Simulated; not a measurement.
Consider the ligand exchange at a Ge–O bond: `C[O][GeH2][Cl]` + `OC(F)(F)F` → `FC(F)(F)[O][GeH2][Cl]` + CH₃OH.

Gas-phase electronic energies from the program, PBE0-D4/def2-TZVP geometries. CBS: MP2 limit from def2 TZ/QZ plus the TZ coupled-cluster correction, frozen cores. This one scheme is used for every species. DFT in def2-TZVPP. B3LYP here is the variant with VWN-RPA as its local correlation; programs differ in this. For Ge outer-core shells are correlated without core-valence functions, which leaves a few kJ/mol of doubt a bond. Scalar relativity is left out up to krypton. One conformer a species, not always the lowest.

```csv
species,B3LYP energy (Eh)
`C[O][GeH2][Cl]`,-2653.71473
`OC(F)(F)F`,-413.66231
`FC(F)(F)[O][GeH2][Cl]`,-2951.60115
CH₃OH,-115.77851
```

(1) Work out ΔE.

Largest T1 diagnostic among the species: 0.011.

Results:

(1) ΔE = (-2951.60115) + (-115.77851) − (-2653.71473) − (-413.66231) = -0.00262 Eh = -0.07 eV. CCSD(T)/CBS gives -0.08 eV.

The D4 term adds −0.03 eV with B3LYP and −0.02 eV with PBE0; it sums over pairs of atoms, weighted by their polarisabilities, and B3LYP, whose exchange is more repulsive, gets the larger term.

Wall-clock times of runs on species here: PBE0-D4/def2-TZVP vibrational analysis (3 runs), 29 to 90 s each. They ran on 2 to 4 threads of AMD EPYC 7B13 (where recorded). Some shared hosts; development build.
